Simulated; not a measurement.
O+, configuration [He] 2s2 2p3.

All-electron calculation, scalar-relativistic Kohn-Sham, r2SCAN, spin-polarised, spherical densities, finite nucleus; open shells are filled with parallel spins first; meta-GGA in the generalised Kohn-Sham scheme; Fermi nuclear charge, rms radius 2.6991 fm. Program: a radial shooting solver on a logarithmic mesh with Libxc functionals.

Energy parts (eV):
| part | energy |
|---|---|
| total | -2030.426 |
| kinetic | 2028.913 |
| electron-nucleus | -4710.474 |
| Hartree | 871.418 |
| exchange-correlation | -220.283 |

Orbitals (lengths in bohr, moments of r in powers of bohr):
orbital  occ.  eigenvalue (eV)     <r>    <r^2>
1s up       1        -539.1016  0.1997  0.05396
1s down     1        -536.2810  0.1984  0.05314
2s up       1         -43.5710   1.067    1.362
2s down     1         -35.7331   1.122    1.516
2p up       3         -27.2926   1.077    1.464
2p down     0         -19.4166   1.184    1.789

The highest occupied level is 2p up at -27.293 eV. Spin moment in Bohr magnetons: 3.

Cost: the calculation behind this needed 0.11 s of wall time on one thread (processor not recorded).
